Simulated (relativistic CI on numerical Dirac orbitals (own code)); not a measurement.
Sensitivity of the levels of Pu36+ to α

These numbers are calculated, not measured: Dirac-Coulomb-Breit CI, orbitals from a KLI potential per configuration, derivatives by finite differences, unscaled Slater integrals, QED left out (own radial code, finite nucleus).

Configuration list (outside the closed core [Ar] 3d10 4s2): 4p⁶4d¹⁰4f¹², 4p⁶4d¹⁰4f¹¹5s, 4p⁶4d⁹4f¹³, 4p⁶4d¹⁰4f¹⁰5s², 4p⁶4d⁸4f¹⁴, 4p⁶4d¹⁰4f¹¹5p, 4p⁵4d¹⁰4f¹³, 4p⁶4d¹⁰4f¹¹5d. Levels of other configurations are missing.

With x = (α/α₀)² − 1 an excitation energy changes as ω = ω₀ + qx; K = 2q/ω₀ is the relative enhancement. Terms are leading LS components, so labels can repeat.

Lowest level 4p⁶4d¹⁰4f¹² ³H6.

| Level | ω₀ (cm⁻¹) | q (cm⁻¹) | K |
| --- | --- | --- | --- |
| 4p⁶4d¹⁰4f¹² ³F4 | 12943 | -1764 | -0.273 |
| 4p⁶4d¹⁰4f¹² ¹D2 | 59449 | 3302 | 0.111 |
| 4p⁶4d¹⁰4f¹² ³H5 | 101812 | 97890 | 1.92 |
| 4p⁶4d¹⁰4f¹² ³F4 | 117072 | 98790 | 1.69 |
| 4p⁶4d¹⁰4f¹² ³F3 | 121452 | 98980 | 1.63 |
| 4p⁶4d¹⁰4f¹² ³P0 | 134314 | 11160 | 0.166 |
| 4p⁶4d¹⁰4f¹² ³P2 | 163828 | 100400 | 1.23 |
| 4p⁶4d¹⁰4f¹² ¹I6 | 178335 | 92480 | 1.04 |
| 4p⁶4d¹⁰4f¹² ³P1 | 193433 | 99900 | 1.03 |
| 4p⁶4d¹⁰4f¹² ³H4 | 216401 | 197500 | 1.83 |
| 4p⁶4d¹⁰4f¹² ¹D2 | 260318 | 192600 | 1.48 |
| 4p⁶4d¹⁰4f¹² ¹S0 | 364132 | 187200 | 1.03 |
| 4p⁶4d¹⁰4f¹¹5s ⁵I°8 | 1713854 | -1.638e+06 | -1.91 |

At this charge energies of transitions that change n are usually good to better than 1 %, and those within a shell (Δn = 0) to a few per cent. Terms inside the open d or f shell come out too wide with unscaled integrals, by 10 to 20 % near the neutral atom and by less at high charge.
